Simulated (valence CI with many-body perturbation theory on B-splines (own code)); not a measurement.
## Energy levels of Og⁴⁶⁺

Computed by valence CI with perturbative core correlation (CI+MBPT): four valence electrons over a frozen Dirac-Fock core [Xe] 4f14, radial functions for each j: 7 s, 7 p, 8 d, 6 f, 4 g, 1 h, with the one-electron correlation potential Σ1 (screened to all orders), the two-electron term Σ2, the three-electron term Σ3, Breit, model QED; selected single and double excitations, second order for the rest, scaled by the run's own slope (own B-spline code, finite nucleus).

No measured spectrum was set against this ion. As an estimate, large intervals hold to a few tenths of a per cent, small ones and those within an open d or f shell to about a per cent. Excitations out of the core, of the other parity, are not computed and may begin above about 149 eV (a cautious bound); beyond it only levels of the ground parity were kept, without lifetimes. The start configuration was taken from a lighter ion of the sequence.

Levels 1 to 34 of 34, with energies above the lowest level, (5d3/2^4) J=0. "Leading %" is the weight of the configuration and term that name the level; weights of strongly mixed levels are sums over their largest components and can fall short. In the jj column 3d3/2^4 stands for four electrons in 3d with j = 3/2.

```tsv
No.	Configuration	Term	J	E (cm⁻¹)	Leading %	g	Second component	Leading jj
1	5d4	3P	0	0	62		22 % 5d4 5D	5d3/2^4 (100 %)
2	5d4	5D	1	419440	52	1.496	47 % 5d4 3P	5d3/2^3 5d5/2 (100 %)
3	5d4	3F	4	457270	27	1.052	27 % 5d4 1G	5d3/2^3 5d5/2 (100 %)
4	5d4	5D	2	466390	22	1.172	21 % 5d4 1D	5d3/2^3 5d5/2 (99 %)
5	5d4	3F	3	474550	32	1.091	20 % 5d4 3G	5d3/2^3 5d5/2 (99 %)
6	5d4	5D	2	862600	62	1.356	15 % 5d4 3P	5d3/2^2 5d5/2^2 (99 %)
7	5d4	5D	0	865130	68		25 % 5d4 1S	5d3/2^2 5d5/2^2 (99 %)
8	5d4	3H	4	876400	41	1.134	31 % 5d4 5D	5d3/2^2 5d5/2^2 (100 %)
9	5d4	5D	3	879600	47	1.200	26 % 5d4 3G	5d3/2^2 5d5/2^2 (99 %)
10	5d4	3H	5	892520	65	1.086	35 % 5d4 3G	5d3/2^2 5d5/2^2 (100 %)
11	5d4	1I	6	903970	57	1.066	43 % 5d4 3H	5d3/2^2 5d5/2^2 (100 %)
12	5d4	3D	1	905600	47	1.024	37 % 5d4 3P	5d3/2^2 5d5/2^2 (99 %)
13	5d4	3F	3	912480	45	1.040	25 % 5d4 3G	5d3/2^2 5d5/2^2 (99 %)
14	5d4	3G	4	918730	50	1.036	42 % 5d4 1G	5d3/2^2 5d5/2^2 (100 %)
15	5d4	3F	2	921370	35	1.066	29 % 5d4 3P	5d3/2^2 5d5/2^2 (99 %)
16	5d4	3F	2	956880	55	0.958	27 % 5d4 3P	5d3/2^2 5d5/2^2 (99 %)
17	5d4	3F	4	970840	64	1.170	32 % 5d4 1G	5d3/2^2 5d5/2^2 (99 %)
18	5d4	1D	2	1008400	55	1.076	21 % 5d4 3P	5d3/2^2 5d5/2^2 (99 %)
19	5d4	1S	0	1058200	60		39 % 5d4 3P	5d3/2^2 5d5/2^2 (98 %)
20	5d4	5D	4	1321900	44	1.188	23 % 5d4 3H	5d3/2 5d5/2^3 (99 %)
21	5d4	5D	3	1323600	39	1.245	38 % 5d4 3F	5d3/2 5d5/2^3 (99 %)
22	5d4	3D	1	1337700	41	1.086	30 % 5d4 3P	5d3/2 5d5/2^3 (99 %)
23	5d4	3G	5	1346200	65	1.137	35 % 5d4 3H	5d3/2 5d5/2^3 (100 %)
24	5d4	3H	6	1349400	57	1.090	43 % 5d4 1I	5d3/2 5d5/2^3 (100 %)
25	5d4	3F	2	1365800	45	1.051	34 % 5d4 3P	5d3/2 5d5/2^3 (99 %)
26	5d4	3D	3	1372300	36	1.086	27 % 5d4 1F	5d3/2 5d5/2^3 (100 %)
27	5d4	1S	0	1391200	62		33 % 5d4 3P	5d3/2 5d5/2^3 (98 %)
28	5d4	3P	1	1410600	84	1.376	12 % 5d4 3D	5d3/2 5d5/2^3 (99 %)
29	5d4	3F	3	1413300	62	1.059	34 % 5d4 1F	5d3/2 5d5/2^3 (100 %)
30	5d4	1G	4	1415700	59	1.055	25 % 5d4 3F	5d3/2 5d5/2^3 (99 %)
31	5d4	1D	2	1422200	49	1.121	27 % 5d4 3P	5d3/2 5d5/2^3 (98 %)
32	5d4	3F	4	1798300	45	1.179	20 % 5d4 1G	5d5/2^4 (99 %)
33	5d4	3P	2	1822100	28	1.161	27 % 5d4 1D	5d5/2^4 (99 %)
34	5d4	3P	0	1887600	59		36 % 5d4 1S	5d5/2^4 (98 %)
```

The ionisation energy to 5d3 2D_3/2 of the next ion comes out as 1884.5 eV. All 34 levels together are meant to be complete up to 1200100 cm⁻¹.

Run time: the calculation behind this needed 65 s (wall time) on one thread of Intel Xeon at 2.3 GHz. The host was shared with other jobs, which can slow a run.
